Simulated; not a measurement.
# Match the barriers

Saddle point of C$_{2}$H$_{7}$AlS, singlet (C₂H₇AlS ([CH3][Al]([CH3])[SH]) → CH₃AlS ([CH3][Al][S]) + CH₄; bonds formed: C2–H4; bonds broken: Al1–C2, S3–H4), PBE0-D4/def2-TZVP structure:

```xyz
11
angstrom
Al 0.0393 -0.4543 -0.7024
C 0.6710 1.3760 0.1718
S 0.9473 -0.1433 -2.5399
H 0.9710 0.9511 -1.1391
C -1.0242 -1.5123 0.5226
H 1.2598 2.2488 -0.1246
H 1.1711 0.9549 1.0510
H -0.3183 1.7554 0.4503
H -1.9246 -0.9729 0.8297
H -0.4599 -1.7539 1.4274
H -1.3326 -2.4494 0.0533
```

Computed with an electronic-structure code (basis: def2-TZVPP, with def2-QZVPP for the basis limit); correlated methods freeze the cores. Extrapolation: Hartree–Fock as exp(−7.88 √X), correlation as X^−2.97. Four methods, as single points on the PBE0-D4 structures, gave these electronic barriers from the start structure: 1.417, 1.786, 2.134, 2.562 eV.

(1) The methods were, in alphabetical order, BHLYP-D4, HF, PBE0-D4, SPW92. Which gave which? (A judgement: the text doesn't fix the answer.)

The T1 diagnostic stays at or below 0.016.

Results:

(1) The calculation gives: SPW92 1.417; PBE0-D4 1.786; BHLYP-D4 2.134; HF 2.562 eV. For comparison, CCSD(T) at an estimated basis limit (MP2 extrapolated from triple and quadruple zeta, plus CCSD(T) − MP2 in triple zeta) gives 1.957 eV.

Labels in which every atom is bracketed show which atoms are joined, not bond orders.

For scale, one of the runs: CCSD(T)/def2-TZVPP, 244 basis functions, launched by `dft run in.yaml --threads 4 --pin off --events-out ev --progress --plain --max-ram 9574MiB`. The run took 2.3 min on 4 CPU threads of an Intel Xeon (shared host), with 4.5 GiB of host memory at its peak.
